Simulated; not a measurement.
Abstraction of H: SbH2(CH3) + Si(CH3)F2 → SbH(CH3) + SiH(CH3)F2

Species: SbH2(CH3), singlet; Si(CH3)F2, doublet; SbH(CH3), doublet; SiH(CH3)F2, singlet. A radical takes H: the energy is the difference in strength between the Sb–H bond broken and the Si–H bond made.

Shapes, held fixed at every level: PBE0-D4/def2-TZVP. Programs: an electronic-structure code. The zero-point and thermal change to 298 K, harmonic and unscaled (PBE0-D4/def2-TZVP), is +3.0 kJ/mol.

```tsv
level	kind	ΔH(298 K) (kJ/mol)	less CCSD(T)/def2-TZVPP	core time (sum over the molecules)
HF/def2-SVP	Hartree–Fock	-144.7	-16.1	–
HF/def2-TZVPP	Hartree–Fock	-137.9	-9.3	–
PBE-D4/def2-TZVPP	GGA	-106.7	+21.9	19 s
r2SCAN-D4/def2-TZVPP	meta-GGA	-116.5	+12.1	36 s
B3LYP-D4/def2-TZVPP	global hybrid	-120.6	+8.0	27 s
r2SCAN0-D4/def2-TZVPP	global hybrid	-123.4	+5.2	38 s
wB97X-V/def2-TZVPP	range-separated hybrid	-125.8	+2.8	58 s
CCSD(T)/def2-TZVPP	coupled cluster or CI	-128.6	0.0	8.1 min
```

The highest level, CCSD(T)/def2-TZVPP, gives ΔH(298 K) = -128.6 kJ/mol; the levels span -144.7 to -106.7. The column of differences is taken from that level and isn't an error. No measured value is set beside it here. Open shells run unrestricted unless RO is named. For atoms past krypton def2 sets carry core potentials with scalar relativity. Correlated rows may include outer-core shells of Sb, which these sets cover unevenly. Core time is wall time times threads, on shared x86 and Arm servers, and rough.

Run times: 32 timed runs behind this (inputs of 6 to 8 atoms) needed 1.2 s to 2.1 min of wall time each (median 5.2 s), on 2 threads of AMD EPYC 7R13 (where recorded), plus one NVIDIA H100 GPU for one of the runs. Some hosts and some GPUs were shared, so the times are rough. The program was a development build.
